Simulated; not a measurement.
## Ligand exchange: Cd(CH3)2 + C2H3F3O → Cd(CH3)F + C3H6F2O

Species: Cd(CH3)2 (dimethylcadmium), singlet; C2H3F3O `FCOC(F)F`, singlet; Cd(CH3)F, singlet; C3H6F2O `CC(F)OCF`, singlet. The partners trade CH3 for F: Cd–CH3 and C–F bonds give way to Cd–F and C–CH3.

Shapes, held fixed at every level: PBE0-D4/def2-TZVP. Flexible molecules stand in one conformer, not always the lowest. Programs: an electronic-structure code. Electronic energies: no zero-point or thermal term.

```tsv
level	kind	ΔE (kJ/mol)	less CCSD(T)/def2-TZVPP
r2SCAN-D4/def2-TZVPP	meta-GGA	-95.6	-8.6
BHLYP-D4/def2-TZVPP	global hybrid	-98.6	-11.6
wB97M-V/def2-TZVPP	range-separated hybrid	-93.1	-6.1
B2PLYP/def2-TZVPP	double hybrid	-96.8	-9.8
MP2/def2-TZVPP	perturbation theory	-85.3	+1.7
CCSD(T)/def2-SVP	coupled cluster or CI	-87.2	-0.2
CCSD/def2-SVP	coupled cluster or CI	-89.4	-2.4
CCSD(T)/def2-TZVPP	coupled cluster or CI	-87.0	0.0
```

The highest level, CCSD(T)/def2-TZVPP, gives ΔE = -87.0 kJ/mol; the levels span -98.6 to -85.3. The column of differences is taken from that level and isn't an error. No measured value is set beside it here. For atoms past krypton def2 sets carry core potentials with scalar relativity. Correlated rows may include outer-core shells of Cd, which these sets cover unevenly.

Run times: 27 timed runs behind this (inputs of 6 to 12 atoms) needed 1.3 s to 3.1 min of wall time each (median 4.9 s), on 2 to 4 threads of Arm Neoverse V2 (where recorded). Some hosts were shared with other jobs. The program was a development build.
